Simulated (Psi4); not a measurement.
C4H8F2O, singlet, geometry from GFN2-xTB, with bond 14-4 at 3.0 times its length.

Here is a job for Psi4.
```
memory 2 GB

molecule {
0 1
  C    -1.54204960   -0.93473434    0.52410020
  C    -0.11411667   -0.59876787    0.07531697
  C     0.92198488   -1.38954941    0.87139683
  O     0.07645497   -0.91002507   -1.28356055
  C     0.11780909    0.91166575    0.29940671
  F     1.36543109    1.28729565   -0.05726073
  F    -0.72704893    1.63159555   -0.48874382
  H    -2.26456510   -0.32101481   -0.01078203
  H    -1.65907304   -0.76707386    1.59114369
  H    -1.74364323   -1.97977076    0.30508873
  H     0.82295662   -1.19129134    1.93460792
  H     0.77461743   -2.44870136    0.68401125
  H     1.92065482   -1.11654579    0.54182801
  H    -1.54140081    0.85772124   -2.90981315
  H    -0.04696243    1.22366931    1.34094830
}

set basis sto-3g
set stability_analysis check
set scf_type pk

energy('scf')
print_variables()
```

Task: What does this run give for the number of basis functions, dipole moment, nuclear repulsion energy?

Result: 
The number of basis functions comes out as 43, the dipole moment is 2.32 D and the nuclear repulsion energy is 347.7140 Eh. The dipole is that of the restricted closed-shell (RHF) solution, which keeps too much ionic character when the O–H bond is stretched this far, so it isn't a reliable value for the dissociating molecule.
